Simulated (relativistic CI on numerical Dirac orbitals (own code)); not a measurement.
Forbidden transitions in Fr48+

These numbers are calculated, not measured: Dirac-Coulomb-Breit CI, separate exchange-only KLI orbitals for each configuration, a model potential for QED, unscaled Slater integrals (own radial code, finite nucleus).

Configuration list (outside the closed core [Ar] 3d10): 4s2.4p6.4d3, 4s2.4p6.4d2.4f, 4s2.4p5.4d4, 4s.4p6.4d4, 4s.4p6.4d3.4f, 4s2.4p6.4d2.5s, 4s2.4p6.4d.4f.5s, 4s2.4p6.4d2.5p, 4s2.4p6.4d2.5d, 4s2.4p5.4d3.5s, 4s2.4p6.4d.4f2, 4s2.4p6.4f3, 4s.4p6.4d.4f3, 4s2.4p6.4f2.5s, 4s2.4p6.4f2.5p, 4s2.4p6.4d.5s2, 4s2.4p6.4f.5s2, 4s.4p6.4d.4f.5s2, 4s2.4p6.5s2.5p. Double excitations out of closed p, d and f shells are left out; levels of such configurations are missing from the list, as are those of other unlisted configurations, and high levels can miss mixing partners. These lack a partner that the ground configuration has and come out too high: 4s2.4p6.4d2.5d, 4s2.4p5.4d3.5s.

```tsv
λ vac (nm)	Lower	Upper	Type	A (s⁻¹)	gf	Branching (%)
21.402	4s2.4p6.4d3 4F_7/2 [8]	4s2.4p6.4d3 2D_5/2 [19]	M1	2.76e+05	1.14e-05	15.1
23.204	4s2.4p6.4d3 4P_3/2 [10]	4s2.4p6.4d3 2D_5/2 [19]	M1	5.29e+05	2.56e-05	29.0
24.138	4s2.4p6.4d3 4P_5/2 [12]	4s2.4p6.4d3 2D_5/2 [19]	M1	4.59e+05	2.41e-05	25.2
24.658	4s2.4p6.4d3 2G_7/2 [5]	4s2.4p6.4d3 2F_7/2 [15]	M1	1.61e+05	1.17e-05	42.3
24.848	4s2.4p6.4d3 2G_7/2 [5]	4s2.4p6.4d3 2F_5/2 [14]	M1	2.28e+05	1.26e-05	47.4
25.546	4s2.4p6.4d3 4F_5/2 [2]	4s2.4p6.4d3 4P_3/2 [10]	M1	3.88e+05	1.52e-05	26.5
25.658	4s2.4p6.4d3 4P_3/2 [10]	4s2.4p6.4d3 2P_3/2 [18]	M1	5.79e+05	2.29e-05	37.0
25.734	4s2.4p6.4d3 2D_5/2 [7]	4s2.4p6.4d3 2D_3/2 [16]	M1	4.77e+05	1.90e-05	67.9
25.945	4s2.4p6.4d3 4P_3/2 [3]	4s2.4p6.4d3 4P_5/2 [12]	M1	5.17e+05	3.13e-05	64.0
26.634	4s2.4p6.4d3 4F_7/2 [8]	4s2.4p6.4d3 2G_9/2 [17]	M1	8.36e+05	8.89e-05	56.0
26.821	4s2.4p6.4d3 2H_9/2 [6]	4s2.4p6.4d3 2H_11/2 [13]	M1	2.98e+05	3.86e-05	99.7
27.117	4s2.4p6.4d3 4P_3/2 [3]	4s2.4p6.4d3 4P_3/2 [10]	M1	8.88e+05	3.91e-05	60.5
27.830	4s2.4p6.4d3 4P_1/2 [4]	4s2.4p6.4d3 2P_1/2 [11]	M1	9.12e+05	2.12e-05	93.5
28.157	4s2.4p6.4d3 4F_5/2 [2]	4s2.4p6.4d3 4F_7/2 [8]	M1	1.04e+06	9.93e-05	80.9
28.333	4s2.4p6.4d3 4F_9/2 [9]	4s2.4p6.4d3 2G_9/2 [17]	M1	5.91e+05	7.11e-05	39.6
29.293	4s2.4p6.4d3 4F_3/2 [1]	4s2.4p6.4d3 4P_3/2 [3]	M1	5.76e+05	2.96e-05	99.9
30.061	4s2.4p6.4d3 2G_7/2 [5]	4s2.4p6.4d3 4F_9/2 [9]	M1	2.77e+05	3.75e-05	36.6
30.186	4s2.4p6.4d3 2H_9/2 [6]	4s2.4p6.4d3 4F_9/2 [9]	M1	4.79e+05	6.55e-05	63.3
31.378	4s2.4p6.4d3 4F_3/2 [1]	4s2.4p6.4d3 4F_5/2 [2]	M1	7.35e+05	6.51e-05	100.0
32.244	4s2.4p6.4d3 2G_7/2 [5]	4s2.4p6.4d3 4F_7/2 [8]	M1	2.44e+05	3.04e-05	18.9
```

Terms are leading LS components. Brackets give the number of a level in order of energy, since labels repeat. The list gives strong lines, with weight on those to low levels, among the lowest 200 of 2172 levels, so that lines to higher ones, which can be the strongest, are missing. Levels whose partners in the same complex of configurations lie outside the list can be far off, and so can their lines. Rates are taken at the computed energies, electric ones in the length gauge.

At this charge energies of transitions that change n are usually good to better than 1 %, and those within a shell (Δn = 0) to a few per cent.

LS names give the leading component of a level, which can be under half, so a name can repeat, a term be missing and a line seem to break the LS rules.

Timing: the run behind this needed 1.2 s on one thread of Intel Xeon 6975P-C (Granite Rapids). The host was shared with other jobs, which can slow a run.
